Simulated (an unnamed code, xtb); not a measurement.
System: germanium monoxide, GeO, charge 0, multiplicity 1. SMILES: [O]=[Ge]

Atoms: Ge1, O2. Bonds: Ge1-O2.

Optimised bond lengths (Å) and angles (degrees) at several levels: GFN-FF with xtb; GFN2-xTB with xtb; SVWN5/def2-TZVP with the unnamed code; r2SCAN/def2-TZVP with the unnamed code; B3LYP-D3(BJ)/def2-TZVP with the unnamed code; wB97X-V/def2-TZVP with the unnamed code; MP2/def2-TZVP with the unnamed code.

| coordinate | GFN-FF | GFN2-xTB | SVWN5/def2-TZVP | r2SCAN/def2-TZVP | B3LYP-D3(BJ)/def2-TZVP | wB97X-V/def2-TZVP | MP2/def2-TZVP |
|---|---|---|---|---|---|---|---|
| Ge1-O2 | 1.617 | 1.576 | 1.628 | 1.629 | 1.632 | 1.617 | 1.653 |
